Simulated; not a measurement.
Results of a calculation; reference values are marked as such.
The thorium ion Th3+, 87 electrons, occupied as [Rn] 5f1. Level of theory: Dirac Kohn-Sham, LDA (Slater exchange, Perdew-Wang correlation), spin-unpolarised, spherical densities, point nucleus; open shells are shared between the two j in proportion to 2j + 1; speed of light set to 274.072 atomic units (2 times the physical value, a model run) (a radial shooting solver on a logarithmic mesh with Libxc functionals).

Unscreened Slater integrals over Kohn-Sham orbitals (hartree). Large and small components are both included.

\begin{tabular}{lr}
integral & value \\ \hline
F0(5f7/2,5f7/2) & 0.63093 \\
F2(5f7/2,5f7/2) & 0.31311 \\
F4(5f7/2,5f7/2) & 0.20316 \\
F6(5f7/2,5f7/2) & 0.14855 \\
F0(5f7/2,5f5/2) & 0.63256 \\
F2(5f7/2,5f5/2) & 0.31395 \\
F4(5f7/2,5f5/2) & 0.20372 \\
G2(5f7/2,5f5/2) & 0.31389 \\
G4(5f7/2,5f5/2) & 0.20369 \\
G6(5f7/2,5f5/2) & 0.14894 \\
F0(5f7/2,6p3/2) & 0.51869 \\
F2(5f7/2,6p3/2) & 0.23602 \\
G2(5f7/2,6p3/2) & 0.16102 \\
G4(5f7/2,6p3/2) & 0.11878 \\
F0(5f7/2,6p1/2) & 0.52747 \\
G4(5f7/2,6p1/2) & 0.12481 \\
F0(5f5/2,5f5/2) & 0.63421 \\
F2(5f5/2,5f5/2) & 0.31481 \\
F4(5f5/2,5f5/2) & 0.20429 \\
F0(5f5/2,6p3/2) & 0.51948 \\
F2(5f5/2,6p3/2) & 0.23570 \\
G2(5f5/2,6p3/2) & 0.15989 \\
G4(5f5/2,6p3/2) & 0.11809 \\
F0(5f5/2,6p1/2) & 0.52830 \\
G2(5f5/2,6p1/2) & 0.16894 \\
F0(6p3/2,6p3/2) & 0.46602 \\
F2(6p3/2,6p3/2) & 0.25643 \\
F0(6p3/2,6p1/2) & 0.47147 \\
G2(6p3/2,6p1/2) & 0.25879 \\
F0(6p1/2,6p1/2) & 0.47721 \\
\end{tabular}

Cost: the run behind this took 0.21 s on one thread (processor not recorded).
